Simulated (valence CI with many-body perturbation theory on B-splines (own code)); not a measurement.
**E1 transitions of Th LXXVIII**

Computed by configuration interaction combined with many-body perturbation theory (CI+MBPT): three valence electrons over a frozen Dirac-Fock core [Ne], radial functions for each j: 11 s, 11 p, 10 d, 8 f, 5 g, 2 h, with the one-electron correlation potential Σ1, the two-electron term Σ2, the three-electron term Σ3, Breit, model QED; selected CI, second order for the rest, scaled by the run's own slope (own B-spline code, finite nucleus).

No measured spectrum was set against this ion. As an estimate, large intervals hold to a few tenths of a per cent, small ones and those within an open d or f shell to about a per cent.

Lines 101 to 150 of 579 in falling wavelength, among levels below 394.27 Ry, chosen from the strongest by gf and those to the six lowest levels. Wavelengths and rates use the calculated energies. Electric multipoles are in the length gauge, E1 and E2 with the static RPA response of the core. Weak lines are less certain than strong ones. Lines between different terms over intervals too small for the method are left out, as are lines whose strength nearly cancels. The highest levels of a list are the least certain.

Levels are named by their leading jj configuration (3d3/2^4 stands for four electrons in 3d with j = 3/2), which in mixed levels can hold well under half, so a name can repeat and another be missing. Letters in brackets count levels of one name in rising energy.

```tsv
λ vac (nm)	Upper	Lower	A (s⁻¹)	S (a.u.)
2.595	(3s 3d5/2^2) J=9/2	(3s 3p3/2 3d5/2) J=7/2 [a]	7.67e+11	6.61e-02
2.588	(3p1/2 3d3/2 3d5/2) J=5/2 [a]	(3p1/2 3p3/2 3d3/2) J=3/2 [a]	3.59e+11	1.84e-02
2.587	(3d3/2^2 3d5/2) J=5/2 [a]	(3p3/2 3d3/2^2) J=3/2 [a]	4.09e+11	2.10e-02
2.586	(3s 3d5/2^2) J=3/2	(3s 3p3/2 3d5/2) J=1/2	3.97e+11	1.36e-02
2.583	(3d3/2^2 3d5/2) J=9/2	(3p3/2 3d3/2^2) J=7/2	7.15e+11	6.08e-02
2.583	(3p3/2 3d5/2^2) J=7/2 [a]	(3p3/2^2 3d5/2) J=9/2	1.80e+11	1.23e-02
2.582	(3p3/2 3d5/2^2) J=7/2 [a]	(3p3/2^2 3d5/2) J=7/2	2.21e+11	1.50e-02
2.576	(3s 3p3/2 3d5/2) J=1/2	(3s 3p3/2^2) J=1/2	8.51e+11	1.44e-02
2.575	(3s 3d5/2^2) J=7/2	(3s 3p3/2 3d5/2) J=7/2 [b]	3.90e+11	2.63e-02
2.573	(3d5/2^3) J=5/2	(3p3/2 3d5/2^2) J=7/2 [b]	3.43e+11	1.73e-02
2.572	(3p3/2 3d3/2 3d5/2) J=5/2 [d]	(3p3/2^2 3d3/2) J=3/2 [b]	7.70e+11	3.88e-02
2.571	(3s 3p1/2 3d5/2) J=5/2 [b]	(3s 3p1/2 3p3/2) J=3/2 [b]	4.33e+11	2.18e-02
2.570	(3d3/2 3d5/2^2) J=7/2 [b]	(3p3/2 3d3/2 3d5/2) J=5/2 [c]	2.01e+11	1.35e-02
2.570	(3d3/2^2 3d5/2) J=7/2	(3p3/2 3d3/2^2) J=7/2	1.76e+11	1.18e-02
2.567	(3d3/2^2 3d5/2) J=7/2	(3p3/2 3d3/2^2) J=5/2	5.63e+11	3.76e-02
2.565	(3p1/2 3d3/2 3d5/2) J=9/2	(3p1/2 3p3/2 3d3/2) J=7/2	5.81e+11	4.84e-02
2.562	(3p1/2 3d3/2 3d5/2) J=3/2 [a]	(3p1/2 3p3/2 3d3/2) J=1/2 [a]	2.35e+11	7.79e-03
2.562	(3p3/2 3d5/2^2) J=9/2	(3p3/2^2 3d5/2) J=9/2	7.58e+11	6.29e-02
2.561	(3p3/2 3d5/2^2) J=9/2	(3p3/2^2 3d5/2) J=7/2	4.81e+11	3.99e-02
2.560	(3s 3p3/2 3d5/2) J=5/2 [a]	(3s 3p3/2^2) J=5/2	5.67e+11	2.82e-02
2.560	(3d5/2^3) J=9/2	(3p3/2 3d5/2^2) J=9/2	8.85e+11	7.33e-02
2.558	(3d3/2 3d5/2^2) J=5/2 [b]	(3p3/2 3d3/2 3d5/2) J=5/2 [c]	2.90e+11	1.44e-02
2.555	(3p3/2 3d3/2 3d5/2) J=7/2 [c]	(3p3/2^2 3d3/2) J=5/2	1.10e+12	7.23e-02
2.555	(3d3/2^2 3d5/2) J=5/2 [b]	(3p3/2 3d3/2^2) J=3/2 [b]	7.18e+11	3.54e-02
2.554	(3d3/2^2 3d5/2) J=1/2	(3p3/2 3d3/2^2) J=1/2	5.88e+11	9.67e-03
2.554	(3p1/2 3p3/2 3d5/2) J=5/2 [a]	(3p1/2 3p3/2^2) J=5/2	3.63e+11	1.79e-02
2.553	(3p1/2 3p3/2 3d5/2) J=1/2	(3s 3p3/2 3d3/2) J=1/2 [a]	4.50e+11	7.40e-03
2.552	(3s 3d3/2 3d5/2) J=3/2 [b]	(3s 3p3/2 3d3/2) J=3/2 [b]	3.77e+11	1.24e-02
2.552	(3p3/2^2 3d5/2) J=3/2	(3p3/2^3) J=3/2	1.05e+12	3.45e-02
2.551	(3d3/2 3d5/2^2) J=3/2 [b]	(3p3/2 3d3/2 3d5/2) J=1/2 [b]	4.58e+11	1.50e-02
2.550	(3d5/2^3) J=3/2	(3p3/2 3d5/2^2) J=1/2	5.58e+11	1.83e-02
2.550	(3p1/2 3d3/2 3d5/2) J=7/2 [a]	(3p1/2 3p3/2 3d3/2) J=5/2 [a]	4.41e+11	2.89e-02
2.549	(3s 3d3/2 3d5/2) J=7/2 [a]	(3s 3p3/2 3d3/2) J=5/2 [a]	7.42e+11	4.85e-02
2.548	(3s 3p1/2 3d5/2) J=3/2	(3s 3p1/2 3p3/2) J=3/2 [b]	1.50e+11	4.88e-03
2.548	(3d3/2 3d5/2^2) J=5/2 [b]	(3p3/2 3d3/2 3d5/2) J=7/2 [c]	2.65e+11	1.30e-02
2.546	(3p3/2 3d5/2^2) J=1/2	(3p3/2^2 3d5/2) J=1/2	1.42e+12	2.31e-02
2.546	(3p3/2 3d5/2^2) J=5/2 [b]	(3p3/2^2 3d5/2) J=5/2 [a]	7.28e+11	3.56e-02
2.545	(3p3/2 3d3/2 3d5/2) J=5/2 [c]	(3p3/2^2 3d3/2) J=5/2	5.62e+11	2.75e-02
2.545	(3p3/2 3d5/2^2) J=3/2 [a]	(3p3/2^2 3d5/2) J=5/2 [a]	7.74e+11	2.52e-02
2.542	(3p1/2 3d3/2 3d5/2) J=3/2 [a]	(3p1/2 3p3/2 3d3/2) J=3/2 [a]	4.22e+11	1.37e-02
2.541	(3p1/2^2 3d5/2) J=5/2	(3p1/2^2 3p3/2) J=3/2	3.65e+11	1.77e-02
2.541	(3p3/2 3d3/2 3d5/2) J=1/2 [b]	(3p3/2^2 3d3/2) J=3/2 [b]	8.86e+11	1.43e-02
2.541	(3d3/2^2 3d5/2) J=3/2	(3p3/2 3d3/2^2) J=3/2 [a]	4.12e+11	1.34e-02
2.540	(3p1/2 3d3/2 3d5/2) J=1/2	(3p1/2 3p3/2 3d3/2) J=1/2 [a]	6.30e+11	1.02e-02
2.540	(3s 3d5/2^2) J=1/2	(3s 3p3/2 3d5/2) J=3/2 [b]	9.98e+11	1.62e-02
2.538	(3p1/2 3d3/2 3d5/2) J=5/2 [b]	(3p1/2 3p3/2 3d3/2) J=3/2 [b]	3.50e+11	1.69e-02
2.537	(3p3/2 3d5/2^2) J=3/2 [b]	(3p3/2^2 3d5/2) J=5/2 [b]	6.53e+11	2.10e-02
2.533	(3s 3p3/2 3d5/2) J=5/2 [b]	(3s 3p3/2^2) J=3/2	1.26e+12	6.07e-02
2.531	(3p3/2 3d3/2 3d5/2) J=9/2 [b]	(3p3/2^2 3d3/2) J=7/2	1.30e+12	1.04e-01
2.530	(3d3/2 3d5/2^2) J=3/2 [a]	(3p3/2 3d3/2 3d5/2) J=5/2 [b]	4.19e+11	1.34e-02
```

A run of the calculation behind this took 54 s of wall time on one thread of Arm Neoverse V2. The host was shared, so the time is rough.
